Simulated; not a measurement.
Program: an electronic-structure code.

Input file:

```yaml
crystal:
  periodic: [false, false, false]
  atoms:
    - { symbol: B, position_ang: [0.0, 0.0, 0.0] }
    - { symbol: Cl, position_ang: [0.0, 0.0, 2.11] }
    - { symbol: F, position_ang: [1.1431, 0.0, -0.66] }
    - { symbol: F, position_ang: [-1.1431, 0.0, -0.66] }
    - { symbol: O, position_ang: [0.0, 0.0, 4.0] }
    - { symbol: H, position_ang: [-0.5144, -0.8011, 4.3371] }
magnetization:
  spin_polarized: true
  initial_magnetization: 1
basis:
  gaussian: { orbitals: def2-SVP }
hamiltonian:
  xc: pbe
  dispersion: d4
neb:
  order_check: false
  images: 9
  f_tol: 0.05
  max_iterations: 60
  final_atoms:
    - { symbol: B, position_ang: [0.0, 0.0, 0.0] }
    - { symbol: Cl, position_ang: [0.0, 0.0, 2.11] }
    - { symbol: F, position_ang: [1.1431, 0.0, -0.66] }
    - { symbol: F, position_ang: [-1.1431, 0.0, -0.66] }
    - { symbol: O, position_ang: [0.0, 0.0, 4.0] }
    - { symbol: H, position_ang: [-0.5144, -0.8011, 4.3371] }
  initial_path:
    images:
      - { positions_ang: [[0.0, 0.0, 0.0], [0.0, 0.0, 2.11], [1.1431, 0.0, -0.66], [-1.1431, 0.0, -0.66], [0.0, 0.0, 4.0], [-0.5144, -0.8011, 4.3371]] }
      - { positions_ang: [[0.0, 0.0, 0.0], [0.0, 0.0, 2.11], [1.1431, 0.0, -0.66], [-1.1431, 0.0, -0.66], [0.0, 0.0, 4.0], [-0.5144, -0.8011, 4.3371]] }
      - { positions_ang: [[0.0, 0.0, 0.0], [0.0, 0.0, 2.11], [1.1431, 0.0, -0.66], [-1.1431, 0.0, -0.66], [0.0, 0.0, 4.0], [-0.5144, -0.8011, 4.3371]] }
      - { positions_ang: [[0.0, 0.0, 0.0], [0.0, 0.0, 2.11], [1.1431, 0.0, -0.66], [-1.1431, 0.0, -0.66], [0.0, 0.0, 4.0], [-0.5144, -0.8011, 4.3371]] }
      - { positions_ang: [[0.0, 0.0, 0.0], [0.0, 0.0, 2.11], [1.1431, 0.0, -0.66], [-1.1431, 0.0, -0.66], [0.0, 0.0, 4.0], [-0.5144, -0.8011, 4.3371]] }
      - { positions_ang: [[0.0, 0.0, 0.0], [0.0, 0.0, 2.11], [1.1431, 0.0, -0.66], [-1.1431, 0.0, -0.66], [0.0, 0.0, 4.0], [-0.5144, -0.8011, 4.3371]] }
      - { positions_ang: [[0.0, 0.0, 0.0], [0.0, 0.0, 2.11], [1.1431, 0.0, -0.66], [-1.1431, 0.0, -0.66], [0.0, 0.0, 4.0], [-0.5144, -0.8011, 4.3371]] }
      - { positions_ang: [[0.0, 0.0, 0.0], [0.0, 0.0, 2.11], [1.1431, 0.0, -0.66], [-1.1431, 0.0, -0.66], [0.0, 0.0, 4.0], [-0.5144, -0.8011, 4.3371]] }
      - { positions_ang: [[0.0, 0.0, 0.0], [0.0, 0.0, 2.11], [1.1431, 0.0, -0.66], [-1.1431, 0.0, -0.66], [0.0, 0.0, 4.0], [-0.5144, -0.8011, 4.3371]] }
      - { positions_ang: [[0.0, 0.0, 0.0], [0.0, 0.0, 2.11], [1.1431, 0.0, -0.66], [-1.1431, 0.0, -0.66], [0.0, 0.0, 4.0], [-0.5144, -0.8011, 4.3371]] }
      - { positions_ang: [[0.0, 0.0, 0.0], [0.0, 0.0, 2.11], [1.1431, 0.0, -0.66], [-1.1431, 0.0, -0.66], [0.0, 0.0, 4.0], [-0.5144, -0.8011, 4.3371]] }
```

Launched with:

```bash
$ dft run input.yaml --threads 2 --pin off --max-ram 3072MiB --backend cpu --events-out ev --progress --plain --runs-dir out
```

Question: What happens?

Answer: The input was rejected before any iteration.

```
Error: invalid value for `neb.final_atoms`: is identical to crystal.atoms — the two endpoints must differ for a path to exist
```
